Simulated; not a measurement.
Someone proposes this structure and relaxes it. [GeH2]+ (intended: bonds Ge1–H2, Ge1–H3), all coordinates scaled by 1.25.

```xyz
3

Ge     0.0000     0.0000     0.9760
H     -0.0264    -1.3826    -0.4880
H      0.0264     1.3826    -0.4880
```
Charge +1, spin multiplicity 2.

Q: Describe the outcome of relaxing it with frozen-core CCSD(T)/def2-TZVP, unrestricted.

A: After 6 energy evaluations the energy has fallen by 46.1 kcal/mol and the intended bonds are there. Against the start: Newly counted as bonds: Ge1–H2 (2.01 → 1.54 Å), Ge1–H3 (2.01 → 1.54 Å). The end point (C2v): minimum.

Final geometry:
```xyz
3

Ge     0.0000    -0.0003     0.5063
H     -0.0257    -1.3447    -0.2537
H      0.0257     1.3450    -0.2526
```

At the end point <S²> of the reference = 0.76. Bonds are judged by distance (1.2 times the sum of covalent radii, 1.32 for bridging hydrogen, 1.5 where pieces are held stiffly; atoms across a flat four-ring of two O, N, S or halogen bridges, and doubly bridged s-block atoms, are not joined).
